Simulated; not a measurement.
NbS(OMe)3 (C₃H₉NbO₃S), 17 atoms. Hardware: 2 threads of AMD EPYC 7R13 on a shared host and a share (18 GiB) of an NVIDIA H100 80GB HBM3.

In the def2 sets Nb takes a core potential; there is no spin–orbit coupling. Correlated methods freeze 11 core orbitals; core or outer-core shells of Nb are correlated, in sets that lack core-valence functions.

Question: How many basis functions does each of these runs have, and roughly what does it cost? MP2/def2-TZVP, charge 0 singlet, energy, from earlier orbitals; PBE-D4/def2-TZVPD, charge -1 doublet at the geometry of the charge 0 singlet, energy, from earlier orbitals; PBE-D4/def2-TZVP, charge 1 doublet at the geometry of the charge 0 singlet, energy, from earlier orbitals; HF/def2-TZVP, charge 0 singlet, energy, from earlier orbitals; RPA@PBE/def2-TZVP, charge 0 singlet, energy, from earlier orbitals; PBE0-D4/def2-TZVPD, charge -1 doublet at the geometry of the charge 0 singlet, energy; PBE-D4/def2-TZVPD, charge 0 singlet, energy, from earlier orbitals; PBE-D4/def2-TZVP, charge 0 singlet, energy, from earlier orbitals; PBE0-D4/def2-TZVP, charge 1 doublet at the geometry of the charge 0 singlet, energy; PBE0-D4/def2-TZVP, charge 0 singlet, energy and forces, from earlier orbitals; BLYP-D4/def2-TZVP, charge 1 doublet at the geometry of the charge 0 singlet, energy, from earlier orbitals; PBE0-D4/def2-TZVP, charge 0 triplet at the geometry of the charge 0 singlet, energy.

Answer: Other jobs shared the machine, so times can vary by a factor of up to 3.

| run | functions | fitting or Cholesky vectors | wall time | peak host memory (GiB) |
| --- | --- | --- | --- | --- |
| MP2/def2-TZVP, charge 0 singlet, energy, from earlier orbitals | 317 | 2238 | 3.3 s | 0.85 |
| PBE-D4/def2-TZVP, charge 0 singlet, energy, from earlier orbitals | 317 | 1968 | 4.2 s | 0.83 |
| PBE-D4/def2-TZVPD, charge 0 singlet, energy, from earlier orbitals | 398 | 2144 | 4.8 s | 0.88 |
| HF/def2-TZVP, charge 0 singlet, energy, from earlier orbitals | 317 | 2412 | 5.5 s | 0.85 |
| RPA@PBE/def2-TZVP, charge 0 singlet, energy, from earlier orbitals | 317 | 2238 | 5.5 s | 1.5 |
| PBE0-D4/def2-TZVP, charge 0 singlet, energy and forces, from earlier orbitals | 317 | 2031 | 7 s | 0.94 |
| PBE0-D4/def2-TZVP, charge 0 triplet at the geometry of the charge 0 singlet, energy | 317 | 2031 | 13 s | 1 |
| BLYP-D4/def2-TZVP, charge 1 doublet at the geometry of the charge 0 singlet, energy, from earlier orbitals | 317 | 1968 | 17 s | 0.98 |
| PBE-D4/def2-TZVP, charge 1 doublet at the geometry of the charge 0 singlet, energy, from earlier orbitals | 317 | 1968 | 17 s | 0.97 |
| PBE-D4/def2-TZVPD, charge -1 doublet at the geometry of the charge 0 singlet, energy, from earlier orbitals | 398 | 2144 | 20 s | 1 |
| PBE0-D4/def2-TZVPD, charge -1 doublet at the geometry of the charge 0 singlet, energy | 398 | 2219 | 22 s | 1 |
| PBE0-D4/def2-TZVP, charge 1 doublet at the geometry of the charge 0 singlet, energy | 317 | 2031 | 31 s | 0.98 |
